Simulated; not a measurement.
Species: Zn. Configuration: [Ar] 3d10 4s2 (the NIST ground configuration). Calculated with a radial shooting solver on a logarithmic mesh with Libxc functionals: Dirac Kohn-Sham, BLYP, spin-unpolarised, spherical densities, point nucleus.

Normalised radial functions P(r) = r R(r) (large component), r in bohr:

r,2p3/2,3s1/2,3d5/2
0.006561,0.0314,0.2174,0.0001
0.008611,0.0523,0.2652,0.0002
0.0113,0.0863,0.3162,0.0004
0.01484,0.1406,0.3653,0.0009
0.01947,0.2256,0.4034,0.0019
0.02556,0.3546,0.4161,0.0040
0.03355,0.5425,0.3843,0.0083
0.04439,0.8107,0.2823,0.0174
0.05827,1.1447,0.0996,0.0345
0.07648,1.5266,-0.1606,0.0665
0.1004,1.8931,-0.4530,0.1225
0.1318,2.1401,-0.6789,0.2140
0.173,2.1510,-0.7008,0.3508
0.227,1.8634,-0.4082,0.5321
0.298,1.3383,0.1802,0.7373
0.3943,0.7434,0.8724,0.9254
0.5175,0.3105,1.3023,1.0259
0.6793,0.0889,1.2924,1.0048
0.8917,0.0159,0.9332,0.8731
1.17,0.0016,0.4955,0.6796
1.536,0.0001,0.1880,0.4761
2.016,0.0000,0.0480,0.2986
2.647,0.0000,0.0075,0.1645
3.502,0.0000,0.0006,0.0750
4.597,0.0000,0.0000,0.0282
6.033,0.0000,0.0000,0.0079
7.919,0.0000,0.0000,0.0015

2p3/2: eigenvalue -996.22 eV, 0 radial nodes, <r> = 0.199 bohr, 90 % of the charge inside 0.326 bohr. 3s1/2: eigenvalue -128.92 eV, 2 radial nodes at r = 0.0652, 0.277 bohr, <r> = 0.681 bohr, 90 % of the charge inside 1.02 bohr. 3d5/2: eigenvalue -9.910 eV, 0 radial nodes, <r> = 0.916 bohr, 90 % of the charge inside 1.62 bohr.

Timing: the run behind this took 0.1 s (wall time) on one thread (processor not recorded).
